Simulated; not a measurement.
Species: Pd II. Configuration: [Kr] 4d9. Calculated with a radial shooting solver on a logarithmic mesh with Libxc functionals: scalar-relativistic Kohn-Sham, PBE, spin-polarised, spherical densities, point nucleus; open shells are filled with parallel spins first (spin-orbit coupling, left out, can overturn this in heavy ions).

X-ray form factor f0, the Fourier transform of the density (f0(0) = 45):

| sin(theta)/lambda (1/angstrom) | f0 (electrons) |
|---|---|
| 0.05 | 44.351 |
| 0.1 | 42.565 |
| 0.15 | 40.028 |
| 0.2 | 37.159 |
| 0.25 | 34.278 |
| 0.3 | 31.580 |
| 0.4 | 27.046 |
| 0.5 | 23.676 |
| 0.6 | 21.200 |
| 0.8 | 17.690 |
| 1 | 14.871 |
| 1.25 | 11.752 |
| 1.5 | 9.275 |
| 2 | 6.443 |

The calculation behind this took 0.21 s of wall time on one thread (processor not recorded).
